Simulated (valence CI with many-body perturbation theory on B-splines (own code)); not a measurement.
Results of a calculation; reference values are marked as such.
## Sensitivity of CI+MBPT for Bh²⁺

Level of theory: valence CI with perturbative core correlation (CI+MBPT): five valence electrons over a frozen Dirac-Fock core [Rn] 5f14, radial functions for each j: 6 s, 6 p, 5 d, 5 f, 1 g, with the one-electron correlation potential Σ1, the two-electron term Σ2, the three-electron term Σ3, Breit, model QED; selected CI, second order for the rest, scaled by the run's own slope (own B-spline code, finite nucleus).

No measured levels were compared; by estimate terms of the open shell hold to 2 to 4 % of their energy, and close levels can change places; different configurations can be misplaced against each other by 1,000 to 8,000 cm⁻¹. Among the levels kept, up to 1900 cm⁻¹ of a level comes from second order outside the variational space, and about a tenth of that is noise between levels of different J, which matters for small intervals. Only levels of the ground parity were solved; by the run's estimate the other parity begins above the list, which can be wrong where configurations are misplaced.

The reference run has the lowest level 6d⁴7s ⁶D_1/2 [a] and an ionisation energy of 26.5406 eV. Its largest variational space holds 10000 state functions.

Names give the largest LS component (configuration and term), which can be under half, so a name can repeat, a term be missing and a line seem to break the LS rules; names also repeat where a configuration has a term twice. Letters in brackets count levels of one name in rising energy.

Changed runs:
A. size limit of the variational space 10000 → 1500; Davidson tolerance 2e-05 → 0.001
B. highest l with Σ1, explicit Σ2 and valence Breit (higher l get mean screening factors) 3 → 2
C. QED terms on → off
D. size limit of the variational space 10000 → 300; second order for the rest on → off (bad on purpose)

Excitation energies of the reference run in cm⁻¹, and shifts in cm⁻¹:

```tsv
Level	Reference	A	B	C	D
6d⁴7s ⁶D_3/2	6455	+64	+51	-101	+1956
6d³7s² ⁴F_3/2	7755	+48	+89	-297	+1978
6d⁴7s ⁶D_5/2	11607	+93	+90	-55	+3130
6d⁴7s ⁶D_7/2	14621	+78	+123	-58	+3069
6d³7s² ⁴F_5/2 [a]	15475	+76	+151	-42	+3023
6d⁴7s ⁶D_1/2 [b]	15838	+74	+154	-97	+2200
6d⁴7s ⁶D_9/2	16236	+80	+162	-55	+3366
6d³7s² ⁴P_3/2	17967	+73	+152	-230	+3198
6d³7s² ⁴F_5/2 [b]	18204	+52	+156	-85	+3142
6d³7s² ²G_7/2	22086	+35	+274	-307	+3769
6d⁴7s ⁴H_7/2	22629	+30	+293	-72	+4003
6d⁴7s ⁴G_5/2 [a]	22999	-10	+275	+77	+4332
Ionisation energy (eV)	26.5406	-0.0057	-0.0132	+0.0407	-0.3702
```

Timing: 5 timed runs behind this took 87 s to 2.5 min of wall time each (median 1.9 min), on one thread of Arm Neoverse V1. The hosts were shared with other jobs, which can slow a run.
